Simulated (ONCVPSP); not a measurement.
# Wu-Cohen ONCV dataset for titanium (Ti), scalar-relativistic all-electron reference.

The input file (ONCVPSP 4.0.1):

```
# ATOM AND REFERENCE CONFIGURATION
# atsym  z   nc   nv     iexc    psfile
  Ti 22.00    5    2  -118130      upf
#
#   n    l    f
    1    0    2.00
    2    0    2.00
    2    1    6.00
    3    0    2.00
    3    1    6.00
    3    2    2.00
    4    0    2.00
#
# PSEUDOPOTENTIAL AND OPTIMIZATION
# lmax
    2
#
#   l,   rc,      ep,       ncon, nbas, qcut
    0    2.25    0.00    4    7    2.40
    1    2.35    0.12    4    8    3.60
    2    1.20    0.00    3    6    8.00
#
# LOCAL POTENTIAL
# lloc, lpopt,  rc(5),   dvloc0
    4    3    1.10    0.00
#
# VANDERBILT-KLEINMAN-BYLANDER PROJECTORs
# l, nproj, debl
    0    2    1.20
    1    2    1.60
    2    2    3.70
#
# MODEL CORE CHARGE
# icmod, fcfact, rcfact
    2    0.30    0.95
#
# LOG DERIVATIVE ANALYSIS
# epsh1, epsh2, depsh
   -2.00    5.00    0.02
#
# OUTPUT GRID
# rlmax, drl
    6.00    0.01
#
# TEST CONFIGURATIONS
# ncnf
    4
# nvcnf
#   n    l    f
    2
    3    2    2.00
    4    0    1.00
#
    2
    3    2    2.00
    4    0    0.00
#
    2
    3    2    1.00
    4    0    0.00
#
    3
    3    2    2.00
    4    0    0.00
    4    1    2.00
#
```

Command:

```bash
oncvpsp.x < Ti.dat > Ti.out
```

The program printed (shortened: citation, most of the input echo, consistency checks and plot data are left out):

```
ONCVPSP  (Optimized Norm-Conservinng Vanderbilt PSeudopotential)
scalar-relativistic version 4.0.1

#   n    l    f        energy (Ha)
    1    0    2.00    -1.7886024E+02
    2    0    2.00    -1.9718188E+01
    2    1    6.00    -1.6326664E+01
    3    0    2.00    -2.2957430E+00
    3    1    6.00    -1.4257810E+00
    3    2    2.00    -1.5738879E-01
    4    0    2.00    -1.6486942E-01

Reference configufation results
  iterations    26
  all-electron total energy (Ha)   -8.53204745D+02

Begin loop to  construct optimized pseudo wave functions
and semi-local pseudopoentials for all angular momenta

   Wellstate for l =  0  n =  5
     eigenvalue =   1.0351
     asymptotic potential =   1.5351
     half-point radius =  3.9110

Calculating optimized projector #   1

 for l=   0

    Fraction of norm inside rc  0.151460
    Optimizing pswf for qcut=   2.40 a_B^-1,  ecut=   2.88 Ha

optimize: ERROR ps0norm > uunorm, code will stop
```

The run stopped because the continuity conditions at rc already need more norm inside rc than the all-electron wave has, so norm conservation cannot be met.

The run took about 0.38 s on one core of a shared server CPU.
